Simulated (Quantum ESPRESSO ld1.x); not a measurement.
Task: Charge is removed step by step from the 4p level of Mo3+, starting from [Kr] 4d3. All-electron calculation, scalar-relativistic Kohn-Sham, BLYP, spin-unpolarised, spherical densities, point nucleus. Program: ld1.x of Quantum ESPRESSO 7.5. At the starting occupation the eigenvalue is -69.855 eV. Estimate the energy to remove one whole electron from this level, the eigenvalue at the end, and how far E(n) bends from a straight line.

Result: Delta-SCF 77.875 eV; final eigenvalue -86.116 eV; the deviation from the straight line is -1.956 eV at 0.6 electron removed, the largest on the grid computed. Integrating minus the eigenvalue over the occupation (Janak's theorem) gives 77.902 eV. In this scalar-relativistic scheme the density is built from large components alone, so the theorem holds only approximately. The mean slope of the eigenvalue, de/dn, is 16.3 eV per electron.

Cost: 6 timed runs behind this needed 0.64 to 0.69 s of wall time each (median 0.68 s), on one thread (processor not recorded).
